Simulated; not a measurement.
A structure relaxed at r2SCAN-D4/def2-SVP, charge 0, singlet:

| atom | x (Å) | y (Å) | z (Å) |
| --- | --- | --- | --- |
| Ru1 | 0.001 | 0.000 | 0.001 |
| Si2 | -1.597 | 1.827 | 0.377 |
| Cl3 | -0.780 | 3.730 | 0.171 |
| Cl4 | -3.238 | 1.772 | -0.902 |
| Cl5 | -2.389 | 1.761 | 2.304 |
| Si6 | 1.596 | -1.828 | -0.378 |
| Cl7 | 3.231 | -1.789 | 0.909 |
| Cl8 | 0.771 | -3.728 | -0.190 |
| Cl9 | 2.397 | -1.751 | -2.301 |
| C10 | 0.725 | 0.314 | 1.781 |
| O11 | 1.150 | 0.497 | 2.823 |
| C12 | -0.723 | -0.313 | -1.779 |
| O13 | -1.147 | -0.497 | -2.822 |
| C14 | 1.309 | 1.231 | -0.751 |
| O15 | 2.075 | 1.951 | -1.192 |
| C16 | -1.308 | -1.229 | 0.754 |
| O17 | -2.074 | -1.949 | 1.196 |

Problem. Give its formula, name or SMILES and point group.

Solution. trans-Ru(SiCl3)2(CO)4 (Si₂RuC₄Cl₆O₄). Point group Ci (tolerance 0.1 Å).

Problem. Summarise the bond lengths by kind (pairs closer than 1.2 times the sum of covalent radii, bridged metal pairs left out).

Solution. 6 × Cl–Si 2.08 Å; 4 × C–O 1.14 Å; 4 × C–Ru 1.95 Å; 2 × Ru–Si 2.46 Å. The metal has 6 neighbours: Si 2.46 Å, Si 2.46 Å, C 1.95 Å, C 1.95 Å, C 1.95 Å, C 1.95 Å.

In the def2 sets Ru takes a core potential; there is no spin–orbit coupling.

Time and hardware: the r2SCAN-D4/def2-SVP relaxation behind this (17 atoms in its input) took 37 s of wall time on one NVIDIA H100 GPU, with 2 threads of AMD EPYC 7R13. The host and GPU were shared, so the time is rough. The program was a development build.
